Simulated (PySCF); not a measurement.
Computed with TPSSh-D3(BJ)/def2-TZVP // BP86-D3(BJ)/def2-SVP (PySCF 2.14.0). All species are isolated molecules in the gas phase. One relaxed conformer stands for a flexible species; it need not be the lowest. 

Reference species: [Mo(F)6] (neutral, multiplicity 1).

| Property | Value |
|---|---|
| coordination number | 6 |
| HOMO | -11.66 eV |
| LUMO | -6.25 eV |
| mean distance from the central atom to its bonded neighbours | 1.843 Å |

After one change: the coordination number is nearly the same; the HOMO goes up by 3.57 eV; the LUMO rises by 1.50 eV; the mean distance from the central atom to its bonded neighbours rises by 0.120 Å.

Question: What was changed between the two runs? The new species is one of these.
(A) [Mo(CH3)6]
(B) [Mo(F)(CH3)5]
(C) [Mo(F)4(CH3)2]
(D) [Mo(F)3(CH3)3]

Answer: C, [Mo(F)4(CH3)2]
